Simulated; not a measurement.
`[NH2][AlH][CH2][GeH3]` + `FBO[SiH2][SiH3]` → `[NH2][AlH][O][SiH2][SiH3]` + `FB[CH2][GeH3]`  (redistribution)

Gas-phase electronic energies from the program, PBE0-D4/def2-TZVP geometries. CCSD(T)/CBS adds triple-zeta CCSD(T) − MP2 to the extrapolated MP2 energy (def2 sets, frozen cores). Functionals use def2-TZVPP. For Ge outer-core shells are correlated without core-valence functions, which leaves a few kJ/mol of doubt a bond. Scalar relativity is left out up to krypton. One conformer a species, not always the lowest.

```json
{"level": "ωB97X-V", "ΔE (kJ/mol)": "-23.7"}
{"level": "MP2/def2-TZVPP", "ΔE (kJ/mol)": "-26.4"}
{"level": "SCS-MP2/def2-TZVPP", "ΔE (kJ/mol)": "-27.6"}
{"level": "HF/def2-QZVPP", "ΔE (kJ/mol)": "-30.0"}
```

Problem. What does CCSD(T)/CBS give? (Best estimate.)

Solution. The program gave: -24.6 kJ/mol. The listed levels differ from it by 0.9, -1.8, -3.0, -5.4 kJ/mol.

Largest T1 diagnostic among the species: 0.013.

CCSD(T)/CBS has its own doubt, a few kJ/mol and more with outer-core shells, so smaller differences from it don't rank the levels.

Wall times of runs on species here (10 to 13 atoms): PBE0-D4/def2-TZVPP single point (4 runs), 3 to 4.5 s each; CCSD(T)/def2-TZVPP single point (4 runs), 1.8 to 4.4 min each. They ran on 4 threads of various AMD EPYC and Arm Neoverse processors. The hosts were shared, and the program was a development build.
